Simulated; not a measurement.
Reactions of `CO[SiH](Cl)I`.

Computed with an electronic-structure code on PBE0-D4/def2-TZVP structures; ΔE is electronic, products minus reactants. CCSD(T)/CBS adds triple-zeta CCSD(T) − MP2 to the extrapolated MP2 energy (def2 sets, frozen cores). This one scheme is used for every species, atoms too. DFT in def2-TZVPP. B3LYP here is the variant with VWN-RPA as its local correlation; programs differ in this. Open shells (•) are unrestricted, without spin–orbit coupling. Spin–orbit coupling would lower the free atoms: a little for C, Cl, O, Si; strongly for I. def2 core potentials past Kr. For Ga, I outer-core shells are correlated without core-valence functions, so the limit isn't a true one: a few kJ/mol of doubt a bond, and 10 to 20 or more in all where bonds break to atoms. Scalar relativity is left out up to krypton. Each species was taken in one conformer, which may not be the lowest.

```tsv
reaction	ωB97M-V (kJ/mol)	B3LYP-D4 (kJ/mol)	B2PLYP (kJ/mol)
`CO[SiH](Cl)I` + `[AlH2][CH2]Cl` → `ClC[SiH](Cl)I` + `C[O][AlH2]`	-41	-44	-43
`CO[SiH](Cl)I` → C• + Cl• + 4 H• + I• + O• + Si•	3138	3111	3085
`CO[SiH](Cl)I` + `CC1=CC(=O)OC1=O` → `CO[SiH](C)Cl` + `O=C1C=C(I)C(=O)O1`	110	105	106
`CO[SiH](Cl)I` + H–F → `F[SiH](Cl)I` + CH₃OH	-34	-33	-36
`CO[SiH](Cl)I` + HCl → `Cl[SiH](Cl)I` + CH₃OH	12	14	13
`CO[SiH](Cl)I` → `CO[Si]Cl` + HI	201	198	199
`CO[SiH](Cl)I` → `ClI` + `CO[SiH]`	438	426	434
`CO[SiH](Cl)I` + CH₃OH → `CO[SiH](I)OC` + HCl	-19	-22	-20
`CO[SiH](Cl)I` + `C[O][Ga]([CH3])[Cl]` → `CO[SiH](I)OC` + `[CH3][Ga]([Cl])[Cl]`	-88	-88	-85
`CO[SiH](Cl)I` + HCl → `CO[SiH](Cl)Cl` + HI	-29	-27	-28
```

**Question.** Give the CCSD(T)/CBS values in the same order. (Best estimate.)

**Answer.** The program gave: -42, 3151, 107, -29, 13, 217, 447, -20, -84, -22 kJ/mol.

Largest T1 diagnostic: 0.016, for `CC1=CC(=O)OC1=O`.

Wall-clock times of runs on species here (2 to 13 atoms): PBE0-D4/def2-TZVPP single point (20 runs), 0.15 to 8.5 s each on 2 to 4 threads, plus one NVIDIA H100 GPU for 3 of the runs; PBE0-D4/def2-TZVP vibrational analysis (19 runs), 1.2 s to 4.9 min each on 2 to 4 threads, plus one NVIDIA H100 GPU for 2 of the runs. They ran on various AMD EPYC and Arm Neoverse processors (where recorded). Some hosts and some GPUs were shared, and the program was a development build.
